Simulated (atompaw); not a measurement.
**LDA (PW92) PAW (atompaw) dataset for Am, scalar-relativistic all-electron reference.**

* Element: americium (Am)
* Generator: atompaw 4.2.0.5
* Type: PAW
* Functional: LDA (PW92)
* Relativity: scalar-relativistic
* Frozen core: [Xe] 4f14 5d10
* Valence charge: 17
* Reference configuration: 5f6 6s2 6p6 6d1 7s2 7p0
* Partial waves: 6s (bound): rc 2.45 bohr; 7s (bound): rc 3.00 bohr; 6p (bound): rc 2.55 bohr; 7p (bound, empty): rc 0.90 bohr; 6d (bound): rc 3.00 bohr; 6d channel at 0.5 Ry: rc 3.00 bohr; 5f (bound): rc 1.55 bohr; 5f channel at 0.4 Ry: rc 3.00 bohr
* Local potential: bessel scheme, radius 2.85 bohr
* Core correction: smooth core density matched at 2.75 bohr
* Augmentation charge: sinc compensation charge, radius 2.25 bohr; PAW radius 3.00 bohr; waves and projectors: custom rrkj gramschmidtortho

Poles of the logarithmic derivatives, all-electron (AE) and pseudo (PS). s: poles at -4.0, 2.1 (AE) and -4.0, 2.0 (PS) Ry. p: poles at -1.7, 4.0 (AE) and -1.7, 0.9, 4.7 (PS) Ry. d: poles at 0.8 (AE) and 0.8 (PS) Ry. f: poles at -0.4, 3.8 (AE) and -0.4, 3.5 (PS) Ry. Test radius 3.01 bohr.

- Cutoffs needed: 60 Ry and 100 Ry (the cutoffs (Ry, on a coarse ladder) from which the occupation-weighted sum of valence levels, in a spherical-Bessel basis at the reference potential, stays within 10 and 1 mRy of its value at 400 Ry)
- Ghost test: no extra level below or beside the all-electron valence levels (s, p, d, f tested) (spherical-Bessel basis up to 400 Ry, 20 bohr box)
- Lowest eigenvalue of the overlap operator: 0.01 (p channel)
- Overlap eigenvalues printed by atompaw (projector basis): 0.0486, 0.0944, 0.351, 0.716, 3.78, 8.08, 9.68, 85.7
- Share of each valence orbital outside the PAW sphere: 6s 0 %, 7s 73 %, 6p 3 %, 7p 95 %, 6d 46 %, 5f 2 %

Cost: the atompaw run behind this took 11 s (wall time) on one thread (processor not recorded).
